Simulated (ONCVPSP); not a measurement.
copper (Cu): excitation energies, all-electron against ONCV

ONCVPSP 4.0.1 input, shortened (lines: element, Z, core and valence counts, functional; n l f; lmax; l rc ep ncon nbas qcut; lloc lpopt rc5 dvloc0; l nproj debl; icmod fcfact rcfact), PBEsol, scalar-relativistic:

```
  Cu 29.00    3    4  -116133      upf
    1    0    2.00
    2    0    2.00
    2    1    6.00
    3    0    2.00
    3    1    6.00
    3    2   10.00
    4    0    1.00
    2
    0    1.20    0.00    3    6    8.30
    1    0.95    0.00    4    7   13.50
    2    0.80    0.00    3    6   10.10
    4    3    0.55   -1.00
    0    2    0.70
    1    2    1.50
    2    2    1.00
    0    0.00    0.00
```

In the p channel the program set the typed energies aside and used -2.646, 0.250 Ha.

Energies are relative to the spin-unpolarised reference configuration 3s2 3p6 3d10 4s1; without spin polarisation the order of configurations can differ from experiment. Not all tests gave a result: 1 of 4 tests not solved or not reliable.

```csv
valence configuration,charge,ΔE all-electron (eV),error AE − PS (meV)
3s2 3p6 3d10 4s0,+1,8.106,+1.3
3s2 3p6 3d9 4s0,+2,29.419,-39
3s2 3p6 3d9 4s2,0,1.987,-23
```

Levels in the configuration 3s2 3p6 3d9 4s0:

```tsv
level	all-electron (eV)	pseudo (eV)
3s	-139.943	-139.973
3p	-97.435	-97.466
3d	-29.605	-29.655
```

The ONCVPSP run behind this took 3.4 s on one thread (processor not recorded).
